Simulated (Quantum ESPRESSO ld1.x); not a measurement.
All-electron atom: the boron ion B4+ in 2p1 (not the ground configuration).

Method: scalar-relativistic Kohn-Sham, exchange-only LDA, spin-polarised, spherical densities, point nucleus; open shells are filled with parallel spins first; computed with ld1.x of Quantum ESPRESSO 7.5.

Energy parts (hartree):
total: -3.0606
kinetic: 3.0614
electron-nucleus: -6.1867
Hartree: 0.4493
exchange: -0.3846

Orbitals (lengths in bohr, moments of r in powers of bohr; <r^-3> diverges for s and p1/2; r(max) is where P^2 peaks):
| orbital | occ. | eigenvalue (hartree) | r(max) | <r^2> | <r^-3> |
|---|---|---|---|---|---|
| 1s up | 0 | -11.9592 | 0.202 | 0.1219 | - |
| 1s down | 0 | -11.3019 | 0.200 | 0.1215 | - |
| 2p up | 1 | -2.73951 | 0.805 | 1.227 | 5.060 |
| 2p down | 0 | -2.24244 | 0.865 | 1.476 | 4.247 |
| 3p up | 0 | -1.07386 | 2.49 | 7.935 | 1.375 |
| 3p down | 0 | -0.94828 | 2.78 | 9.851 | 1.099 |
| 3d up | 0 | -1.05717 | 1.85 | 5.545 | 0.2808 |
| 3d down | 0 | -0.89981 | 2.20 | 7.582 | 0.1758 |

The highest occupied level is 2p up at -74.546 eV. The configuration is held as typed, so some empty levels lie below it. Summed over all electrons, <r^2> = 1.227 bohr^2, which gives a Langevin (diamagnetic) susceptibility term of -0.972 x 10^-6 cm^3/mol.

The run behind this took 1.1 s on one thread (processor not recorded).
